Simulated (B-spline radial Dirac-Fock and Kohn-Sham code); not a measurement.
**Compton profile of Rf⁶⁵⁺**

System: Rf⁶⁵⁺, 1s2 2s2 2p6 3s2 3p6 3d10 4s2 4p6 4d3 (predicted ground configuration).

Method: the impulse approximation on configuration-average Dirac-Fock orbitals. Computed with a B-spline atomic structure program. pz is in atomic units of momentum; subshell profiles are per electron, for a selection of subshells; open shells are spread over both j values by their weights.

```tsv
pz	J total	J 2p3/2	J 4s1/2	J 4d5/2
0	1.233	0.0132	0.0818	0.0422
0.61	1.230	0.0132	0.0806	0.0422
0.87	1.227	0.0132	0.0794	0.0422
1.2	1.222	0.0132	0.0773	0.0422
1.8	1.208	0.0132	0.0721	0.0422
2.6	1.180	0.0132	0.0628	0.0421
3.7	1.125	0.0132	0.0482	0.0419
5.3	1.015	0.0132	0.0289	0.0404
7.5	0.8370	0.0131	0.0141	0.0343
11	0.6026	0.0129	0.0109	0.0178
15	0.4419	0.0124	0.00801	0.00545
22	0.2591	0.0107	0.00168	0.00276
32	0.1231	0.00736	0.00113	0.00161
46	0.05225	0.00349	0.000338	0.000337
65	0.02100	0.00110	4.56e-05	3.92e-05
94	0.007876	0.000206	3.47e-05	2.53e-06
```

J(0) = 1.233. The 4p3/2 subshell gives the largest part, 18 %.

Mean momentum ⟨p⟩ by subshell (a.u.): 1s1/2 145, 2s1/2 51.2, 2p1/2 65.6, 2p3/2 47.9, 3s1/2 25.1, 3p1/2 29.7, 3p3/2 24.5, 3d3/2 29.2, 3d5/2 27.9, 4s1/2 15.1, 4p1/2 16.9, 4p3/2 15.0, 4d3/2 17.0, 4d5/2 16.5.
